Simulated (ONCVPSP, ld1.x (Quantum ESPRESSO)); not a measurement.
**Pseudopotentials across the periodic table**

Generated with ld1.x 7.5 (TM, RRKJ, ultrasoft, PAW), atompaw 4.2 or ONCVPSP 4.0.1. The cutoff is in Ry: for ld1.x and atompaw files where the sum of valence levels is converged to 10 mRy in a Bessel basis, for ONCV files where the hardest occupied wave has 1 mHa per electron of residual kinetic energy. The error is the largest all-electron minus pseudo excitation energy over each file’s own four to seven test configurations (ionisations up to +4, promotions, holes and added fractions of an electron), all of which were solved. The labels leave out finer settings (local radius, basis sizes, second energies), which also bear on the numbers. Spin-polarised tests are not counted. The rows are a selection from randomly drawn settings: files with unsolved tests, undetermined cutoffs or missed reference levels are left out.

A true bound ghost makes a file unfit for plane-wave use even where its test errors are small: the radial tests pick states by their node count and pass the ghost by.

```csv
element,potential,cutoff (Ry),largest error (meV),bound ghosts
B,"TM semilocal, PBE, scalar-relativistic, rc 1.65/3.05/2.30 (spd), local p, core correction yes, reference 2s2 2p1",18,+287,none
F,"TM, PBEsol, scalar-relativistic, rc 0.70/1.20/1.05 (spd), local smoothed, core correction yes, reference 2s2 2p5",160,+1088,none
Ge,"ONCV, PBE, scalar-relativistic, rc 0.95/1.25/0.65 (spd), local smoothed, core correction yes, reference 3s2 3p6 3d10 4s2 4p0.5, qcut 13.6/8.8/17.4, projectors 2/2/2",943,+1.6,none
Ge,"ONCV, LDA (Perdew-Wang 92), scalar-relativistic, rc 0.80/1.30/0.80 (spd), local smoothed, core correction no, reference 3s2 3p6 3d10 4s2 4p2, qcut 16.2/8.4/16, projectors 2/2/2",246,-4.3,p
Ag,"TM semilocal, Wu–Cohen, scalar-relativistic, rc 2.10/0.95/1.65 (spd), local s, core correction no, reference 4p6 4d10 5s0 5p0",160,-77,none
Dy,"ONCV, PBE, scalar-relativistic, rc 2.00/1.90/1.90 (spd), local d, core correction yes, reference 5s2 5p6 5d1 6s1, qcut 5.5/5.7/4.1, projectors 2/2/0",32,-110,none
Hg,"ONCV, Wu-Cohen, scalar-relativistic, rc 1.75/2.80/1.50 (spd), local smoothed, core correction yes, reference 5d10 6s1 6p1, qcut 3.2/3.1/6.4, projectors 2/2/2",43,-39,s
Fr,"TM, PBE, scalar-relativistic, rc 2.80/3.45/4.20 (spd), local smoothed, core correction yes, reference 6s2 6p6 6d1 7s0 7p0",10,+365,none
No,"ONCV, LDA (Perdew-Zunger), fully relativistic, rc 1.95/1.75/1.50 (spd), local smoothed, core correction yes, reference 6s2 6p6 7s2, qcut 6.9/4.9/7.6, projectors 2/2/2",125,+42,"d5/2, d3/2"
```

Task: Fill in the row for Rn: ONCV, PBE, scalar-relativistic, rc 1.75/1.75 (sp), local p, core correction yes, reference 6s2 6p6, qcut 3/3.9, projectors 2/0.

Result: cutoff 84 Ry, largest error -569 meV, bound ghosts: none.

Timing: 10 timed runs behind this took 3.1 to 11 s of wall time each (median 5 s), on one thread (processor not recorded).
